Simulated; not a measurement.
Two isomers of CH6GeOSi: A = `O=[CH][GeH2][SiH3]`, B = `C1[O][GeH2][SiH2]1`.

Isolated molecules relaxed with PBE0-D4/def2-TZVP; ΔE leaves out vibrations. CCSD(T)/CBS adds triple-zeta CCSD(T) − MP2 to the extrapolated MP2 energy (def2 sets, frozen cores). DFT in def2-TZVPP. B3LYP here is the variant with VWN-RPA as its local correlation; programs differ in this. For Ge outer-core shells are correlated without core-valence functions, which leaves a few kJ/mol of doubt a bond. Scalar relativity is left out up to krypton. One conformer a species, not always the lowest.

Q: Which isomer does CCSD(T)/CBS put lower? Give the gap. (Estimate.)

A: The calculation gave: B, by 40.8 kJ/mol.

Q: Give E(B) − E(A) in kJ/mol with ωB97M-V, B2PLYP, B3LYP, PBE0-D4, CCSD/def2-TZVPP, PBE-D4, B3LYP-D4. (Estimate.)

A: Computed: ωB97M-V -41.8, B2PLYP -31.3, B3LYP -24.0, PBE0-D4 -44.2, CCSD/def2-TZVPP -34.2, PBE-D4 -34.2, B3LYP-D4 -27.7. None reverses the order clearly.

Largest T1 diagnostic: 0.015.

The D4 term adds −3.8 kJ/mol with B3LYP and −1.6 kJ/mol with PBE0; it sums over pairs of atoms, weighted by their polarisabilities, and B3LYP, whose exchange is more repulsive, gets the larger term. From PBE to PBE0 (25 % exact exchange), in def2-TZVPP and without D4, E(B) − E(A) moves by −10.6 kJ/mol.

Wall times of runs on species here (10 atoms): PBE-D4/def2-TZVPP single point (2 runs), 1.3 to 2.3 s each; B3LYP-D4/def2-TZVPP single point (2 runs), 2.5 to 4.2 s each; PBE0-D4/def2-TZVP relaxation (2 runs), 12 to 54 s each; CCSD(T)/def2-TZVPP single point (2 runs), 32 s to 2.3 min each. They ran on 4 threads of Arm Neoverse V2 or Intel Xeon 6975P-C. The hosts were shared, so the times are rough. The program was a development build.
